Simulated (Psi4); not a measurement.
C$_{5}$H$_{13}$N$_{2}$ (SMILES C[N]CCN(C)C), doublet, geometry from GFN2-xTB, with bond 9-1 at 1.25 times its length.

The Psi4 input:
```
memory 2 GB

molecule {
0 2
C     2.92398644   -0.43238739   -0.89064364
N     2.27463194    0.23795920    0.16509093
C     0.98067623    0.69919784   -0.08152281
C    -0.09038718   -0.39270895    0.28600927
N    -1.41256827    0.11631037    0.05886480
C    -2.00284117    0.74995391    1.21343791
C    -2.31519468   -0.77866005   -0.62545253
H     2.50551232   -0.22502090   -1.88812367
H     4.24932174   -0.09923092   -0.86605409
H     2.87874557   -1.51804546   -0.71881391
H     0.79087956    1.56119846    0.56516970
H     0.79490376    0.97520959   -1.13400529
H     0.09465706   -1.25807695   -0.35262892
H     0.08019679   -0.68416167    1.32927538
H    -2.90797180    1.27563460    0.91103219
H    -1.30159007    1.47416138    1.62305723
H    -2.26283227    0.02907097    2.00379258
H    -2.59291744   -1.65350491   -0.01760097
H    -1.85118813   -1.12718194   -1.54667086
H    -3.22453357   -0.23568032   -0.88217077
}

set {
  basis sto-3g
  reference uhf
  stability_analysis follow
  scf_type pk
}

energy('scf')
print_variables()
```

Task: Give the dipole moment at the level Psi4 with HF/STO-3G.

Result: 1.63 D

Task: What number of basis functions does HF/STO-3G give?

Result: 48

Task: Give the total energy at the level HF/STO-3G.

Result: -301.9905 Eh

Task: What is the computed <S^2> (HF/STO-3G)?

Result: 0.764

Task: Estimate the nuclear repulsion energy that HF/STO-3G returns for this input.

Result: 319.2750 Eh

These values belong to the state on which the SCF converged, which isn't shown to be the lowest.
